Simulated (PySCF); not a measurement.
## 29Si chemical shifts

Method: σ from GIAO-PBE0/pcSseg-1, structure optimised with GFN2-xTB, in PySCF 2.14 (one computed conformer, isolated molecule, non-relativistic Hamiltonian, averaged over atoms made equivalent by symmetry, fast rotation or ring inversion).

Shieldings were converted by a linear fit to measured shifts: 29Si: δ = 279.94 − 0.822σ (rms 8.9 ppm, 72 shifts, 25.8 ppm with the 6 outliers that the fit left out vs TMS, solution or neat liquid). A few per cent of atoms miss by over 2 rms, more outside the fitted compound classes.

Give the 29Si shifts of `C[SiH](C)[SiH2]P`, `N[Si]([SiH3])([SiH3])[SiH2]P`, `FCC[Si@H]([SiH3])C[SiH3]`, `C[Si](C)(N)F`, `CCCCO[SiH3]`, `CC[Si]([SiH3])([SiH3])CF`, `C[C@H](F)[SiH2]N`.

## Answers


| compound | environment | δ (ppm) |
| --- | --- | --- |
| [CH3:1][SiH:2]([CH3:3])[SiH2:4][PH2:5] | Si2: silicon bonded to 2 C, Si, H | -37.4 |
| [CH3:1][SiH:2]([CH3:3])[SiH2:4][PH2:5] | Si4: silicon bonded to P, Si, 2 H | -82.5 |
| [NH2:1][Si:2]([SiH3:3])([SiH3:4])[SiH2:5][PH2:6] | Si2: silicon bonded to N, 3 Si | -42.3 |
| [NH2:1][Si:2]([SiH3:3])([SiH3:4])[SiH2:5][PH2:6] | Si5: silicon bonded to P, Si, 2 H | -80.2 |
| [NH2:1][Si:2]([SiH3:3])([SiH3:4])[SiH2:5][PH2:6] | Si3/4: silicon bonded to Si, 3 H (×2) | -98.2 |
| [F:1][CH2:2][CH2:3][Si@H:4]([SiH3:5])[CH2:6][SiH3:7] | Si4: silicon bonded to 2 C, Si, H | -43.7 |
| [F:1][CH2:2][CH2:3][Si@H:4]([SiH3:5])[CH2:6][SiH3:7] | Si7: silicon bonded to C, 3 H | -68.1 |
| [F:1][CH2:2][CH2:3][Si@H:4]([SiH3:5])[CH2:6][SiH3:7] | Si5: silicon bonded to Si, 3 H | -100.0 |
| C[Si](C)(N)F | silicon bonded to 2 C, F, N | 5.7 |
| CCCCO[SiH3] | silicon bonded to O, 3 H | -38.2 |
| [CH3:1][CH2:2][Si:3]([SiH3:4])([SiH3:5])[CH2:6][F:7] | Si3: silicon bonded to 2 C, 2 Si | -42.4 |
| [CH3:1][CH2:2][Si:3]([SiH3:4])([SiH3:5])[CH2:6][F:7] | Si4/5: silicon bonded to Si, 3 H (×2) | -101.2 |
| C[C@H](F)[SiH2]N | silicon bonded to C, N, 2 H | -37.9 |

Run times: 7 timed runs behind this (PBE0/pcSseg-1 NMR shielding; inputs of 13 to 20 atoms) took 11 to 76 s of wall time each (median 53 s), on one thread of various AMD EPYC, Arm Neoverse and Intel Xeon processors. The hosts were shared, so the times are rough.
